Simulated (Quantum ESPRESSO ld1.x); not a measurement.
The numbers below are computed, except where a source is named.
All-electron atom: neutral curium in [Rn] 5f7 7s2 7p1 (not the ground configuration). Code: ld1.x of Quantum ESPRESSO 7.5. Model: scalar-relativistic Kohn-Sham, exchange-only LDA, spin-polarised, spherical densities, point nucleus; open shells are filled with parallel spins first.

Unscreened Slater integrals over Kohn-Sham orbitals (eV). They are taken over the spin-up orbitals.

F0(7p,7p): 4.4503
F2(7p,7p): 2.3767
F0(7p,7s): 5.1960
G1(7p,7s): 2.6365
F0(7p,5f): 5.8174
F2(7p,5f): 0.78053
G2(7p,5f): 0.18385
G4(7p,5f): 0.16348
F0(7p,6p): 5.7202
F2(7p,6p): 1.1099
G0(7p,6p): 0.17247
G2(7p,6p): 0.23508
F0(7s,7s): 6.7465
F0(7s,5f): 8.5748
G3(7s,5f): 0.48497
F0(7s,6p): 8.3202
G1(7s,6p): 0.81046
F0(5f,5f): 20.520
F2(5f,5f): 10.134
F4(5f,5f): 6.5921
F6(5f,5f): 4.8302
F0(5f,6p): 16.542
F2(5f,6p): 7.3779
G2(5f,6p): 4.9373
G4(5f,6p): 3.6313
F0(6p,6p): 14.732
F2(6p,6p): 8.0383

Derived for the open shells (J is the average intra-shell exchange parameter used in DFT+U). 5f: F4/F2 = 0.650, F6/F2 = 0.477, J = (286 F2 + 195 F4 + 250 F6)/6435 = 0.8378 eV. 7p: J = F2/5 = 0.4753 eV.

The run behind this needed 1.2 s (wall time) on one thread (processor not recorded).
